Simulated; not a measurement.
Computed with an electronic-structure code on PBE0-D4/def2-TZVP structures; ΔE is electronic, products minus reactants. CCSD(T)/CBS is the MP2 limit (def2-TZVPP, def2-QZVPP) plus CCSD(T) − MP2 in def2-TZVPP, frozen cores. Functionals use def2-TZVPP. B3LYP here is the variant with VWN-RPA as its local correlation; programs differ in this. One conformer a species, not always the lowest.

Reaction (redistribution): `C[SiH2]P` + `CN1C[SiH2]1` → `PN1C[SiH2]1` + `C[SiH2]C`

CCSD(T)/CBS gives -42.7 kJ/mol.

Problem. Another level gave -34.0 kJ/mol. Which?
A. B3LYP/def2-TZVPP
B. PBE/def2-TZVPP
C. PBE0-D4/def2-TZVPP
D. CAM-B3LYP-D4/def2-TZVPP

Solution. C. PBE0-D4 -34.0, B3LYP -42.3, PBE -29.1, CAM-B3LYP-D4 -46.9 kJ/mol.

Largest T1 diagnostic among the species: 0.013.

In def2-TZVPP, CCSD(T) changes the Hartree–Fock value by +12.8 kJ/mol (the triples alone add +2.2 kJ/mol) and MP2 changes it by +7.5 kJ/mol. From PBE to PBE0 (25 % exact exchange), in def2-TZVPP and without D4, ΔE moves by −4.5 kJ/mol. At CCSD(T), def2-SVP lies +18.2 kJ/mol from the extrapolated value and def2-TZVPP +1.5 kJ/mol.

CCSD(T)/CBS has its own doubt, a few kJ/mol and more with outer-core shells, so smaller differences from it don't rank the levels.

Wall-clock times of runs on species here (10 to 11 atoms): CCSD(T)/def2-SVP single point (4 runs), 1.9 to 4 s each; PBE0-D4/def2-TZVP vibrational analysis (4 runs), 87 s to 3.1 min each. They ran on 2 threads of Arm Neoverse V1 or Intel Xeon at 2.8 GHz (where recorded). Some hosts were shared, and the program was a development build.
